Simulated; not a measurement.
## Molecular dynamics of H6C2O

Input file:

```yaml
crystal:
  lattice:
    - [7.529072, 0.0, 0.0]
    - [0.0, 7.529072, 0.0]
    - [0.0, 0.0, 7.529072]
  atoms:
    - { symbol: C, position: [0.16074184, 0.7183344, 0.79652209] }
    - { symbol: C, position: [0.06003449, 0.88833454, 0.75515461] }
    - { symbol: O, position: [-0.09745253, 0.84373117, 0.65308247] }
    - { symbol: H, position: [-0.18405379, 0.93871633, 0.67093281] }
    - { symbol: H, position: [0.02061933, 0.95906602, 0.87764149] }
    - { symbol: H, position: [0.1445559, 0.97983194, 0.67556683] }
    - { symbol: H, position: [0.28878304, 0.7506064, 0.85923173] }
    - { symbol: H, position: [0.08470188, 0.63297668, 0.88835255] }
    - { symbol: H, position: [0.18898209, 0.64170175, 0.67468813] }
    - { symbol: C, position: [0.47273558, 0.3925539, 0.22682715] }
    - { symbol: C, position: [0.38890663, 0.56785163, 0.28087801] }
    - { symbol: O, position: [0.20530121, 0.53535942, 0.32442093] }
    - { symbol: H, position: [0.15235835, 0.64804975, 0.35830159] }
    - { symbol: H, position: [0.46047783, 0.62256848, 0.39674736] }
    - { symbol: H, position: [0.39790057, 0.66425263, 0.1701222] }
    - { symbol: H, position: [0.61383547, 0.41373337, 0.19580251] }
    - { symbol: H, position: [0.46557379, 0.29611588, 0.33634304] }
    - { symbol: H, position: [0.40657441, 0.33661347, 0.10885408] }
    - { symbol: C, position: [0.63002451, 0.24241818, 0.73460061] }
    - { symbol: C, position: [0.74884959, 0.40493388, 0.756391] }
    - { symbol: O, position: [0.7294197, 0.51525304, 0.6039592] }
    - { symbol: H, position: [0.79735768, 0.62492575, 0.62415587] }
    - { symbol: H, position: [0.71025887, 0.47809441, 0.87875777] }
    - { symbol: H, position: [0.8890102, 0.36217269, 0.77289584] }
    - { symbol: H, position: [0.64598027, 0.15152123, 0.84777854] }
    - { symbol: H, position: [0.48892555, 0.28140261, 0.72631264] }
    - { symbol: H, position: [0.66395002, 0.17222832, 0.61002284] }
    - { symbol: C, position: [0.16742327, -0.01351044, 0.25146356] }
    - { symbol: C, position: [0.03430649, 0.13361309, 0.28309088] }
    - { symbol: O, position: [-0.06990637, 0.15414664, 0.12272485] }
    - { symbol: H, position: [-0.13777737, 0.2629867, 0.13548515] }
    - { symbol: H, position: [-0.05364163, 0.09836765, 0.39568449] }
    - { symbol: H, position: [0.10248291, 0.25924247, 0.31539581] }
    - { symbol: H, position: [0.24632359, -0.0373714, 0.37185474] }
    - { symbol: H, position: [0.09839253, -0.13679956, 0.21370764] }
    - { symbol: H, position: [0.2598712, 0.02081859, 0.143655] }
basis:
  ecutwfc: 420.0
kpoints:
  mp_grid: { grid: [1, 1, 1] }
hamiltonian:
  xc: pbe
  dispersion: d3bj
scf:
  occupations: { method: fermi_dirac, width: 0.02 }
  lower_state_search: "off"
md:
  timestep: 0.5
  n_steps: 300
  ensemble: nvt_langevin
  temperature: 350.0
  initial_velocities: maxwell_boltzmann
  seed: 407197
  friction: 0.02
```

Command:

```bash
$ dft run input.yaml --threads 1 --pin off --max-ram 3072MiB --backend cpu --events-out ev --progress --plain --runs-dir out
```

It starts from a partly relaxed structure (largest force component 0.26 eV/Å).

Output, in part (step lines):

```
md step     0: t =     0.00 fs  T =   340.3 K  F+E_penalty+E_count = -4662.72954755 eV  E_kin = 1.583435 eV  (9 SCF iters)
md step     1: t =     0.50 fs  T =   323.6 K  F+E_penalty+E_count = -4662.69377350 eV  E_kin = 1.505619 eV  (7 SCF iters)
md step     2: t =     1.00 fs  T =   298.7 K  F+E_penalty+E_count = -4662.59127926 eV  E_kin = 1.389839 eV  (8 SCF iters)
md step     3: t =     1.50 fs  T =   265.2 K  F+E_penalty+E_count = -4662.45268330 eV  E_kin = 1.234194 eV  (8 SCF iters)
md step     4: t =     2.00 fs  T =   229.2 K  F+E_penalty+E_count = -4662.31441306 eV  E_kin = 1.066748 eV  (7 SCF iters)
md step     5: t =     2.50 fs  T =   207.5 K  F+E_penalty+E_count = -4662.21097509 eV  E_kin = 0.965718 eV  (6 SCF iters)
md step     6: t =     3.00 fs  T =   207.7 K  F+E_penalty+E_count = -4662.15676590 eV  E_kin = 0.966400 eV  (6 SCF iters)
md step     7: t =     3.50 fs  T =   220.9 K  F+E_penalty+E_count = -4662.14785045 eV  E_kin = 1.027938 eV  (5 SCF iters)
[... lines left out ...]
```

The steps, from the saved trajectory:

| time (fs) | T (K) | potential energy less start (eV) |
| --- | --- | --- |
| 0.0 | 340 | 0.000 |
| 5.0 | 243 | 0.548 |
| 10.0 | 247 | 0.620 |
| 15.0 | 242 | 0.754 |
| 20.0 | 245 | 0.867 |
| 25.0 | 304 | 0.926 |
| 30.0 | 247 | 1.182 |
| 35.0 | 289 | 1.064 |
| 40.0 | 300 | 1.044 |
| 45.0 | 264 | 1.215 |
| 50.0 | 277 | 1.055 |
| 55.0 | 275 | 1.225 |
| 60.0 | 296 | 1.080 |
| 65.0 | 274 | 1.092 |
| 70.0 | 285 | 1.184 |
| 75.0 | 269 | 1.302 |
| 80.0 | 356 | 1.216 |
| 85.0 | 329 | 1.417 |
| 90.0 | 299 | 1.625 |
| 95.0 | 365 | 1.430 |
| 100.0 | 382 | 1.420 |
| 105.0 | 343 | 1.377 |
| 110.0 | 294 | 1.425 |
| 115.0 | 331 | 1.421 |
| 120.0 | 307 | 1.583 |
| 125.0 | 263 | 1.557 |
| 130.0 | 279 | 1.346 |
| 135.0 | 324 | 1.221 |
| 140.0 | 280 | 1.241 |
| 145.0 | 309 | 1.075 |
| 150.0 | 306 | 1.205 |

All steps were run. A run of 0.15 ps of so small a system gives no equilibrium averages. Limits of this set-up: coarse k mesh.

Mean squared displacements from the first frame to the last, about the centre of mass: C 0.14 Å², O 0.12 Å², H 0.44 Å².

Last frame:

```xyz
36
Lattice="7.5291 0.0000 0.0000 0.0000 7.5291 0.0000 0.0000 0.0000 7.5291" Properties=species:S:1:pos:R:3
C 1.285 5.363 6.471
C 0.669 6.635 5.879
O -0.536 6.299 5.185
H -1.323 6.688 5.573
H 0.475 7.386 6.667
H 1.345 7.112 5.125
H 2.289 5.582 6.935
H 0.647 5.018 7.283
H 1.491 4.632 5.668
C 3.543 3.265 1.526
C 2.868 4.375 2.333
O 1.415 4.340 2.358
H 1.112 5.232 2.338
H 3.243 4.306 3.361
H 3.135 5.424 2.022
H 4.607 3.408 1.782
H 3.290 2.194 1.843
H 3.501 3.403 0.448
C 4.110 1.974 5.587
C 5.424 2.728 5.723
O 5.406 3.966 4.932
H 6.255 4.422 5.047
H 5.711 2.994 6.801
H 6.240 2.073 5.258
H 4.157 1.147 6.307
H 3.292 2.587 5.955
H 3.819 1.660 4.552
C 1.395 -0.016 1.835
C 0.510 1.124 2.326
O -0.561 1.497 1.482
H -0.245 2.049 0.777
H -0.051 0.644 3.163
H 0.957 2.013 2.669
H 2.224 -0.340 2.500
H 0.703 -0.865 1.518
H 2.145 0.217 1.019
```

The run took 5.4 min on 1 thread of Intel(R) Xeon(R) 6975P-C (Granite Rapids), on a shared host, peak memory 0.5 GiB.
